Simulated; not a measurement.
Born–Oppenheimer molecular dynamics of C₂H₅NOSi (10 atoms, charge 0, multiplicity 1). It starts from a relaxed structure.

Theory: UKS PBE/STO-3G.

* ensemble: NVE (velocity Verlet)
* time step: 0.5 fs
* steps asked: 100
* starting velocities drawn for: 700 K
* masses: H 10 u
* seed: 610999

First frame:

```xyz
10
Properties=species:S:1:pos:R:3
O -0.294 1.446 -1.710
C -0.098 0.455 -0.727
C 0.448 -0.802 -0.822
Si 0.188 -1.022 0.983
N -0.632 0.624 0.673
H -0.861 2.140 -1.187
H 0.776 -1.352 -1.709
H -0.720 -2.042 1.500
H 1.344 -0.916 1.872
H -0.068 1.418 1.131
```

What does the run give?

All steps were run.

```json
{
 "steps done": "100",
 "time covered": "50 fs",
 "mean temperature over the second half": "289 K",
 "spread of the potential energy over the second half": "5.9 meV per atom",
 "mean potential energy of the second half above the start": "42.6 meV per atom"
}
```

The conserved energy stayed within 0.11 meV per atom of its start (net change 0.086 meV per atom), so the integration is sound. A run of 0.05 ps of so small a system gives no equilibrium averages. Limits of this set-up: minimal basis.

What happens to the structure?

The same pairs are bonded in the first frame and the last. Pairs count as bonded within 1.25 times the sum of covalent radii (0.12 Å more for H–H). Another seed would give other details.

How do temperature and energy run in time?


| time (fs) | T (K) | potential energy less start (eV) | conserved less start (meV/atom) |
| --- | --- | --- | --- |
| 0 | 700 | 0.000 | 0.00 |
| 1.5 | 657 | 0.044 | 0.02 |
| 3 | 555 | 0.151 | 0.06 |
| 4.5 | 446 | 0.264 | 0.10 |
| 6 | 376 | 0.336 | 0.11 |
| 7.5 | 359 | 0.354 | 0.09 |
| 9 | 372 | 0.340 | 0.06 |
| 10.5 | 383 | 0.328 | 0.05 |
| 12 | 372 | 0.339 | 0.05 |
| 13.5 | 343 | 0.370 | 0.06 |
| 15 | 312 | 0.402 | 0.08 |
| 16.5 | 297 | 0.417 | 0.08 |
| 18 | 305 | 0.409 | 0.08 |
| 19.5 | 328 | 0.386 | 0.06 |
| 21 | 344 | 0.368 | 0.05 |
| 22.5 | 336 | 0.377 | 0.04 |
| 24 | 297 | 0.417 | 0.05 |
| 25.5 | 243 | 0.474 | 0.07 |
| 27 | 197 | 0.521 | 0.09 |
| 28.5 | 180 | 0.539 | 0.09 |
| 30 | 199 | 0.519 | 0.09 |
| 31.5 | 245 | 0.471 | 0.07 |
| 33 | 301 | 0.413 | 0.06 |
| 34.5 | 341 | 0.371 | 0.04 |
| 36 | 346 | 0.366 | 0.04 |
| 37.5 | 317 | 0.397 | 0.06 |
| 39 | 278 | 0.437 | 0.08 |
| 40.5 | 264 | 0.452 | 0.09 |
| 42 | 286 | 0.429 | 0.08 |
| 43.5 | 328 | 0.385 | 0.06 |
| 45 | 360 | 0.353 | 0.04 |
| 46.5 | 363 | 0.349 | 0.05 |
| 48 | 343 | 0.370 | 0.06 |
| 49.5 | 320 | 0.394 | 0.08 |

Run time: 7.3 min on 1 thread of Arm Neoverse N1, with other jobs on the host, peak memory 0.11 GiB.
